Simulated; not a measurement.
```yaml
crystal:
  periodic: [false, false, false]
  atoms:
    - {symbol: F, position_ang: [0.082105, 1.468939, -1.293084]}
    - {symbol: C, position_ang: [0.945351, 0.771768, -0.300199]}
    - {symbol: O, position_ang: [0.828560, -0.543615, -0.189594]}
    - {symbol: Ge, position_ang: [-0.817659, -1.136504, 0.323605]}
    - {symbol: H, position_ang: [1.890145, 1.150515, -0.757524]}
    - {symbol: H, position_ang: [0.710306, 1.538612, 0.717945]}
    - {symbol: H, position_ang: [-1.607523, -0.978431, -0.818636]}
    - {symbol: H, position_ang: [-0.417096, -2.404544, 0.975334]}
    - {symbol: H, position_ang: [-1.398429, 0.122158, 1.341057]}
basis:
  gaussian: {orbitals: ANO-RCC-VTZP}
hamiltonian: {xc: {name: revPBE0}, dispersion: d3bjatm}
relax: {f_tol: 0.0001, max_steps: 3}
```

```sh
$ dft run in.yaml --threads 4 --pin off --events-out ev --progress --plain --max-ram 10444MiB
```

(1) How does the program answer? (Estimate.)

Answers

(1) The calculation gave: The calculation stopped without meeting its thresholds.
```
Functional definition: revPBE0
1479 factors; their error is unknown
mean field evaluation 1: about -62989.6366 eV, gradient 4.7e1 eV
mean field evaluation 2: about -62983.0619 eV, gradient 7.8e1 eV
mean field evaluation 4: about -62993.1498 eV, gradient 5.0e0 eV
mean field evaluation 8: about -62993.4134 eV, gradient 3.4e-1 eV
mean field evaluation 16: about -62993.4135 eV, gradient 6.0e-5 eV
mean field -62993.41351133 eV, -2314.9652480722 hartree, gradient 6.0e-5 eV, S^2 0.000000; 0 other end points of the search recorded, 0 dependent functions left out
reference -62993.41359238 eV, -2314.9652510505 hartree; 30, 30 occupied and 173, 173 virtual orbitals, 1479 factors
relax step   1: F+E_penalty+E_count = -62993.72721112 eV  Δ(F+E_penalty+E_count) = +0.000e0 eV  max|allowed force component| = 4.951e0 eV/Å  Δτ_max = 0.0000 Å  (29 SCF iters, accepted)
1479 factors; their error is unknown
mean field -62994.56986745 eV, -2315.0077433758 hartree, gradient 9.4e-6 eV, S^2 0.000000; 0 other end points of the search recorded, 0 dependent functions left out
reference -62994.56994832 eV, -2315.0077463476 hartree; 30, 30 occupied and 173, 173 virtual orbitals, 1479 factors
relax step   2: F+E_penalty+E_count = -62994.88321237 eV  Δ(F+E_penalty+E_count) = -1.156e0 eV  max|allowed force component| = 2.483e0 eV/Å  Δτ_max = 0.1990 Å  (42 SCF iters, accepted)
1479 factors; their error is unknown
mean field -62994.69080351 eV, -2315.0121876941 hartree, gradient 7.0e-6 eV, S^2 0.000000; 0 other end points of the search recorded, 0 dependent functions left out
reference -62994.69088279 eV, -2315.0121906073 hartree; 30, 30 occupied and 173, 173 virtual orbitals, 1479 factors
relax step   3: F+E_penalty+E_count = -62995.00460024 eV  Δ(F+E_penalty+E_count) = -1.214e-1 eV  max|allowed force component| = 1.382e0 eV/Å  Δτ_max = 0.2000 Å  (39 SCF iters, accepted)
Error: geometry relaxation did not converge after 3 steps: max|allowed force component| = 1.38e0 eV/Å (threshold 1.0e-4). Raise `relax.max_steps` over both its present limit and 3, loosen `relax.f_tol`, or start from a geometry closer to equilibrium. Where this run's directory can be resumed (`checkpoint.write`), a resume goes on for up to `relax.max_steps` more
```

The run that failed lasted 17 s of wall time on 4 threads of AMD EPYC 7B13. The host was shared, and the program was a development build.
